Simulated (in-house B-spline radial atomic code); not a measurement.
Successive ionisation energies of californium; each step leads to the configuration of the next row (after the last: bare). Dirac energy differences include first-order Breit, QED and recoil terms. NIST's values go from ground level to ground level; the uncertainty of those that are theory runs from under 0.1 % in few-electron ions to several per cent in heavy many-electron ones. Computed with an all-electron radial atomic-structure program (B-spline basis): Dirac-Hartree-Fock, jj configuration that fills j = l - 1/2 first, finite nuclei.

A number in brackets counts the electrons of a j subshell.

```tsv
ion	configuration	ionisation energy (eV)	tabulated value (eV)	computed minus tabulated (eV)	highest orbital	largest mean radius (bohr)
Cf78+	[Ar] 3d3/2(2)	10539.4	10550	-11	3d3/2	0.13555
Cf79+	[Ar] 3d3/2(1)	10743.4	10740	3	3d3/2	0.13493
Cf80+	[Ne] 3s2 3p6	11295.4	11300	-5	3p3/2	0.13432
Cf81+	[Ne] 3s2 3p1/2(2) 3p3/2(3)	11470.5	11470	0	3p3/2	0.13379
Cf82+	[Ne] 3s2 3p1/2(2) 3p3/2(2)	11646.6	11650	-3	3p3/2	0.13329
Cf83+	[Ne] 3s2 3p1/2(2) 3p3/2(1)	11823.7	11820	4	3p3/2	0.1328
Cf84+	[Ne] 3s2 3p1/2(2)	13447.1	13450	-3	3p1/2	0.12527
Cf85+	[Ne] 3s2 3p1/2(1)	13658.8	13660	-1	3p1/2	0.12489
Cf86+	[Ne] 3s2	14082.5	14080	3	3s1/2	0.12451
Cf87+	[Ne] 3s1	14279.4	14280	-1	3s1/2	0.12409
Cf88+	[He] 2s2 2p6	29024.8	29000	25	2p3/2	0.051053
Cf89+	[He] 2s2 2p1/2(2) 2p3/2(3)	29498.3	29500	-2	2p3/2	0.050813
Cf90+	[He] 2s2 2p1/2(2) 2p3/2(2)	29975.3	30000	-25	2p3/2	0.050575
Cf91+	[He] 2s2 2p1/2(2) 2p3/2(1)	30455.9	30500	-44	2p3/2	0.050339
Cf92+	[He] 2s2 2p1/2(2)	36464.6	36500	-35	2p1/2	0.049839
Cf93+	[He] 2s2 2p1/2(1)	37115.1	37100	15	2p1/2	0.049632
Cf94+	[He] 2s2	37929.9	37900	30	2s1/2	0.049427
Cf95+	[He] 2s1	38442.3	38443.5	-1	2s1/2	0.049246
Cf96+	1s2	150582.7	150593	-10	1s1/2	0.012337
Cf97+	1s1	153122.2	153124	-2	1s1/2	0.012272
```

(1) Where is the largest jump?

Results:

(1) From Cf95+ to Cf96+, by a factor of 3.92 (38442 to 150580 eV); the highest orbital goes from 2s1/2 to 1s1/2.

Run times: 20 timed runs behind this needed 0.07 to 0.43 s of wall time each (median 0.2 s), on one thread (processor not recorded).
